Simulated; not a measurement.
`CC(O)[SiH3]` + `CO[SiH](N)O` → `CO[SiH](N)O[SiH3]` + `CCO`  (ligand exchange at the Si–C bond)

Computed with an electronic-structure code on PBE0-D4/def2-TZVP structures; ΔE is electronic, products minus reactants. CBS: MP2 limit from def2 TZ/QZ plus the TZ coupled-cluster correction, frozen cores. Functionals use def2-TZVPP. One conformer a species, not always the lowest.

| level | ΔE (kJ/mol) |
| --- | --- |
| r2SCAN | -124.4 |
| CCSD/def2-TZVPP | -130.7 |

What does CCSD(T)/CBS give? (An estimate is asked.)

The program gave: -127.1 kJ/mol. The listed levels differ from it by 2.7, -3.6 kJ/mol.

Largest T1 diagnostic among the species: 0.011.

From PBE to PBE0 (25 % exact exchange), in def2-TZVPP and without D4, ΔE moves by −7.2 kJ/mol. In def2-TZVPP, CCSD(T) changes the Hartree–Fock value by +24.0 kJ/mol (the triples alone add +3.4 kJ/mol) and MP2 changes it by +22.3 kJ/mol.

CCSD(T)/CBS has its own doubt, a few kJ/mol and more with outer-core shells, so smaller differences from it don't rank the levels.

Wall-clock times of runs on species here: PBE0-D4/def2-TZVP vibrational analysis (3 runs), 63 s to 2.9 min each. They ran on 2 to 4 threads of Arm Neoverse V1 or Intel Xeon Platinum 8259CL (where recorded). Some shared hosts; development build.
